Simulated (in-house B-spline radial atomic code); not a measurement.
## The radon ion Rn⁺: [Ne] 3s1 3p6 3d10 4s2 4p6 4d10 4f14 5s2 5p6 5d10 6s2 6p6 (with a hole in an inner shell)

All numbers are computed (Dirac-Kohn-Sham B3LYP, spherical fractional occupations; Fermi nucleus of rms radius 5.6915 fm) with a radial B-spline atomic code at the basis-set limit, not measured.

Z_r = [3n² - l(l+1)]/(2<r>); Z_e = n√(-2ε); the last column is Slater's effective charge. Values are occupation-weighted means over j. An effective charge above Z reflects the relativistic contraction of the inner shells.

```csv
shell,electrons,ε (eV),<r> (bohr),Z_r,Z_e,Slater
1s,2,-98637,0.01504,99.70,85.14,85.70
2s,2,-18063,0.0625,96.00,72.87,81.85
2p,6,-15554,0.05728,87.29,67.62,81.85
3s,1,-4482.2,0.1621,83.26,54.45,75.10
3p,6,-3768.9,0.164,76.21,49.93,75.10
3d,10,-2984.9,0.1499,70.06,44.44,65.85
4s,2,-1102.4,0.354,67.79,36.01,59.10
4p,6,-859.47,0.3763,61.12,31.79,59.10
4d,10,-566.22,0.3935,53.36,25.80,47.85
4f,14,-259.83,0.3965,45.39,17.48,36.45
5s,2,-228.14,0.7592,49.39,20.47,29.35
5p,6,-154.34,0.8508,42.90,16.84,29.35
5d,10,-65.318,1.038,33.23,10.96,15.85
6s,2,-34.934,1.787,30.21,9.61,9.25
6p,6,-18.716,2.242,23.64,7.04,9.25
```

The least bound orbital is 6p3/2 at -17.18 eV, and it is also the most diffuse (<r> = 2.333 bohr). The part-filled 3s shell lies below the filled 6p shell in orbital energy.

Spin-orbit splittings of the orbital energies (j = l + 1/2 above j = l - 1/2 when positive): 2p 2756 eV, 3p 628.9 eV, 3d 131.9 eV, 4p 160.6 eV, 4d 30.29 eV, 4f 7.618 eV, 5p 34.57 eV, 5d 4.904 eV, 6p 4.607 eV.

For the 1s electron the small component carries 10.9 % of the norm, the zero-frequency Breit interaction raises the level by 402.2 eV, self-energy by 268 eV, and vacuum polarisation lowers it by 60.78 eV.

Caution: exact exchange at fractional occupations of open shells leaves self-interaction of up to several eV.

Time and hardware: the run behind this needed 1.8 s on one thread (processor not recorded).
